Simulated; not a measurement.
Reactions of C2H6AlClO2 (`C[O][Al]([OH])[CH2]Cl`).

Isolated molecules relaxed with PBE0-D4/def2-TZVP; ΔE leaves out vibrations. CCSD(T)/CBS adds triple-zeta CCSD(T) − MP2 to the extrapolated MP2 energy (def2 sets, frozen cores). This one scheme is used for every species. DFT in def2-TZVPP. Each species was taken in one conformer, which may not be the lowest. Close contacts that the SMILES don't draw, and that count in the energies: Cl···Al 2.60 Å in `[CH3][Al]([OH])[CH2]Cl`; Cl···Al 2.55 Å in `C[O][AlH][CH2]Cl`.

| reaction | ωB97X-V (kJ/mol) | r2SCAN-D4 (kJ/mol) |
| --- | --- | --- |
| `C[O][Al]([OH])[CH2]Cl` + `O[SiH](O)[SiH3]` → `C[O][Al]([OH])[SiH3]` + `O[SiH](O)CCl` | -24 | -23 |
| `C[O][Al]([OH])[CH2]Cl` + `N=C([SiH3])Cl` → `C[O][Al]([OH])[Cl]` + `N=C([SiH3])CCl` | -166 | -159 |
| `C[O][Al]([OH])[CH2]Cl` + `CB(F)O[SiH3]` → `[CH3][Al]([OH])[CH2]Cl` + `COB(F)O[SiH3]` | 10 | 5 |
| `C[O][Al]([OH])[CH2]Cl` + `C=C[SiH3]` → `C[O][AlH][CH2]Cl` + `O/C=C/[SiH3]` | 170 | 168 |
| `C[O][Al]([OH])[CH2]Cl` + `C[SiH](F)F` → `C[O][Al]([OH])[F]` + `C[SiH](F)CCl` | -24 | -22 |
| `C[O][Al]([OH])[CH2]Cl` + `CCOCC` → `C[O][Al]([CH3])[OH]` + `CCOCCCl` | -14 | -14 |

Question: Give the CCSD(T)/CBS values in the same order. (An estimate is asked.)

Answer: Computed: -25, -168, 9, 184, -26, -15 kJ/mol.

Largest T1 diagnostic: 0.013, for `N=C([SiH3])Cl`.

Wall-clock times of runs on species here: PBE0-D4/def2-TZVP vibrational analysis (13 runs), 55 s to 4.1 min each. They ran on 2 to 4 threads of various AMD EPYC, Arm Neoverse and Intel Xeon processors (where recorded), plus one NVIDIA H100 GPU for 2 of the runs. Some shared hosts and GPUs; development build.
